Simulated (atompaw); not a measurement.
## LDA (PW92) PAW (atompaw) dataset for tellurium, scalar-relativistic all-electron reference.

atompaw 4.2.0.5 input, output lines left out:

```
Te 52
LDA-PW scalarrelativistic loggrid 1500 logderivrange -10 5 376
5 5 4 0 0 0
5 0 1.5
5 1 4.5
0 0 0
c
c
c
c
v
c
c
v
v
c
v
2
1.90 1.55 1.75 1.35
y
3.65
n
n
y
-2.5
n
custom rrkj gramschmidtortho besselshape
3 -0.5 troulliermartins
1.90
1.90
1.05
1.90
1.90
1.50
```

(1) Does the generator finish with these settings?

Answers

(1) No. atompaw 4.2.0.5 stopped with "atompaw: The overlap operator has at least one negative eigenvalue!": the overlap operator built from these waves and projectors is not positive definite.

Timing: the atompaw run behind this lasted 2.6 s of wall time on one thread (processor not recorded).
